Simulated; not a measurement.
Ra II, 87 electrons, occupied as [Rn] 7s1.

Method: scalar-relativistic Kohn-Sham, PBE, spin-polarised, spherical densities, point nucleus; open shells are filled with parallel spins first (spin-orbit coupling, left out, can overturn this in heavy ions); computed with a radial shooting solver on a logarithmic mesh with Libxc functionals.

Energy parts (Ry):
total: -49948.2331
kinetic: 57794.2756
electron-nucleus: -125637.8985
Hartree: 18767.6514
exchange-correlation: -872.2616

Orbitals (lengths in bohr, moments of r in powers of bohr; r(90%) holds 90 % of the orbital's charge):
1s up: occ. 1; eigenvalue (Ry) -7662.223; <r> 0.01455; <r^2> 0.0002957; r(90%) 0.0268
1s down: occ. 1; eigenvalue (Ry) -7662.223; <r> 0.01455; <r^2> 0.0002957; r(90%) 0.0268
2s up: occ. 1; eigenvalue (Ry) -1408.465; <r> 0.06116; <r^2> 0.004446; r(90%) 0.0954
2s down: occ. 1; eigenvalue (Ry) -1408.465; <r> 0.06116; <r^2> 0.004446; r(90%) 0.0954
2p up: occ. 3; eigenvalue (Ry) -1186.191; <r> 0.05640; <r^2> 0.003896; r(90%) 0.0922
2p down: occ. 3; eigenvalue (Ry) -1186.191; <r> 0.05640; <r^2> 0.003896; r(90%) 0.0922
3s up: occ. 1; eigenvalue (Ry) -349.6911; <r> 0.1578; <r^2> 0.02850; r(90%) 0.232
3s down: occ. 1; eigenvalue (Ry) -349.6908; <r> 0.1578; <r^2> 0.02850; r(90%) 0.232
3p up: occ. 3; eigenvalue (Ry) -287.2796; <r> 0.1611; <r^2> 0.03012; r(90%) 0.241
3p down: occ. 3; eigenvalue (Ry) -287.2794; <r> 0.1611; <r^2> 0.03012; r(90%) 0.241
3d up: occ. 5; eigenvalue (Ry) -229.5685; <r> 0.1463; <r^2> 0.02502; r(90%) 0.226
3d down: occ. 5; eigenvalue (Ry) -229.5682; <r> 0.1463; <r^2> 0.02502; r(90%) 0.226
4s up: occ. 1; eigenvalue (Ry) -86.11233; <r> 0.3438; <r^2> 0.1333; r(90%) 0.492
4s down: occ. 1; eigenvalue (Ry) -86.11192; <r> 0.3438; <r^2> 0.1333; r(90%) 0.492
4p up: occ. 3; eigenvalue (Ry) -65.70206; <r> 0.3687; <r^2> 0.1543; r(90%) 0.533
4p down: occ. 3; eigenvalue (Ry) -65.70161; <r> 0.3687; <r^2> 0.1543; r(90%) 0.533
4d up: occ. 5; eigenvalue (Ry) -43.95381; <r> 0.3842; <r^2> 0.1700; r(90%) 0.569
4d down: occ. 5; eigenvalue (Ry) -43.95330; <r> 0.3842; <r^2> 0.1700; r(90%) 0.569
4f up: occ. 7; eigenvalue (Ry) -20.44862; <r> 0.3877; <r^2> 0.1772; r(90%) 0.605
4f down: occ. 7; eigenvalue (Ry) -20.44809; <r> 0.3877; <r^2> 0.1772; r(90%) 0.605
5s up: occ. 1; eigenvalue (Ry) -18.23967; <r> 0.7314; <r^2> 0.5980; r(90%) 1.03
5s down: occ. 1; eigenvalue (Ry) -18.23878; <r> 0.7314; <r^2> 0.5979; r(90%) 1.03
5p up: occ. 3; eigenvalue (Ry) -12.15136; <r> 0.8256; <r^2> 0.7652; r(90%) 1.18
5p down: occ. 3; eigenvalue (Ry) -12.15019; <r> 0.8255; <r^2> 0.7651; r(90%) 1.18
5d up: occ. 5; eigenvalue (Ry) -5.50561; <r> 0.9957; <r^2> 1.129; r(90%) 1.46
5d down: occ. 5; eigenvalue (Ry) -5.50356; <r> 0.9955; <r^2> 1.129; r(90%) 1.46
6s up: occ. 1; eigenvalue (Ry) -2.98812; <r> 1.674; <r^2> 3.133; r(90%) 2.39
6s down: occ. 1; eigenvalue (Ry) -2.98316; <r> 1.671; <r^2> 3.121; r(90%) 2.38
6p up: occ. 3; eigenvalue (Ry) -1.63529; <r> 2.089; <r^2> 4.921; r(90%) 3.03
6p down: occ. 3; eigenvalue (Ry) -1.62378; <r> 2.076; <r^2> 4.852; r(90%) 3.01
7s up: occ. 1; eigenvalue (Ry) -0.58676; <r> 4.276; <r^2> 20.43; r(90%) 6.14
7s down: occ. 0; eigenvalue (Ry) -0.53159; <r> 4.175; <r^2> 19.45; r(90%) 5.95

The highest occupied level is 7s up at -7.983 eV. The density falls to 0.001 e/bohr^3 at r = 4.77 bohr.

Time and hardware: the calculation behind this took 0.37 s of wall time on one thread (processor not recorded).
